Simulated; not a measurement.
Tb12+, configuration [Kr] 4d10 4f5 5s1 5p1 (not the ground configuration). All-electron calculation, scalar-relativistic Kohn-Sham, PBEsol, spin-polarised, spherical densities, finite nucleus; open shells are filled with parallel spins first (spin-orbit coupling, left out, can overturn this in heavy ions); Fermi nuclear charge, rms radius 5.06 fm. Program: a radial shooting solver on a logarithmic mesh with Libxc functionals.

Normalised radial functions P(r) = r R(r), r in bohr:

r         4p down
0.002272   0.0113
0.002958   0.0178
0.003883   0.0282
0.005097   0.0444
0.006637   0.0684
0.008711   0.1055
0.01143    0.1598
0.01501    0.2354
0.01954    0.3308
0.02565    0.4455
0.03367    0.5556
0.04384    0.6160
0.05755    0.5645
0.07554    0.3292
0.09836   -0.0877
0.1291    -0.5937
0.1695    -0.8966
0.2207    -0.6945
0.2896     0.0838
0.3802     1.0400
0.495      1.5408
0.6498     1.3488
0.8529     0.7624
1.111      0.2834
1.458      0.0603
1.913      0.0065
2.491      0.0003
3.27       0.0000

4p down: eigenvalue -505.18 eV, 2 radial nodes at r = 0.0937, 0.283 bohr, <r> = 0.564 bohr, 90 % of the charge inside 0.817 bohr.

The calculation behind this needed 0.26 s of wall time on one thread (processor not recorded).
